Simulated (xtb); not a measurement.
C$_{4}$H$_{12}$O$_{4}$Ti (SMILES C[O][Ti]([O]C)([O]C)[O]C), singlet, at a GFN2-xTB geometry (such geometries of metal compounds can be far from the true shape). Base run: xtb 6.7.1 with GFN2-xTB.

Input for xtb:
```
$ xtb mol.xyz --gfn 2 --json

# file mol.xyz
21

Ti     0.19602624    -0.03307698     0.08517431
O     -1.51939867     0.14731289     0.35357079
C     -1.98994423     0.64490125     1.57025692
H     -1.59867019     1.66230384     1.74866106
H     -3.08982221     0.68845792     1.54398018
H     -1.68060457    -0.00915351     2.40409188
O      0.33180974    -0.84766475    -1.42954178
C     -0.42435284    -0.66480244    -2.58306497
H      0.01990371     0.11992038    -3.21776086
H     -0.44832220    -1.60085573    -3.16140320
H     -1.46054878    -0.38028409    -2.32597764
O      0.88996103    -0.95604241     1.37931825
C      0.88730172    -2.34777466     1.38082381
H      1.41376826    -2.74208824     0.49486502
H      1.39712590    -2.71598517     2.28409083
H     -0.14871883    -2.73233309     1.38303900
O      0.89298050     1.55622209     0.11421783
C      0.65260328     2.51505484    -0.86437782
H     -0.40364078     2.48363879    -1.19361958
H      0.86303675     3.51669816    -0.45871038
H      1.30744687     2.35447787    -1.73743967
```

The base run was repeated with changes; each row names its change, and settings that it needs were set with it.

| change | ΔE vs base (kcal/mol) | HOMO-LUMO gap (eV) | dipole (D) | G_solv (kcal/mol) | SCF cycles |
|---|---|---|---|---|---|
| base | 0.000 | 4.13 | 1.81 | - | 11 |
| gbsa = thf | -6.49 | 4.12 | 2.01 | -6.68 | 11 |
| etemp = 1000 | 0.000 | 4.13 | 1.81 | - | 11 |
| acc = 1000 | 0.259 | 4.23 | 1.81 | - | 5 |
| gbsa = toluene | -8.40 | 4.10 | 2.02 | -8.63 | 11 |
| file = coord | 0.000 | 4.13 | 1.81 | - | 11 |
| alpb = toluene | -7.98 | 4.13 | 1.92 | -8.00 | 11 |
| acc = 0.1 | 0.000 | 4.13 | 1.81 | - | 13 |

ALPB and GBSA are two models with their own fitted parameters for each solvent, which aren't always the measured dielectric constant.
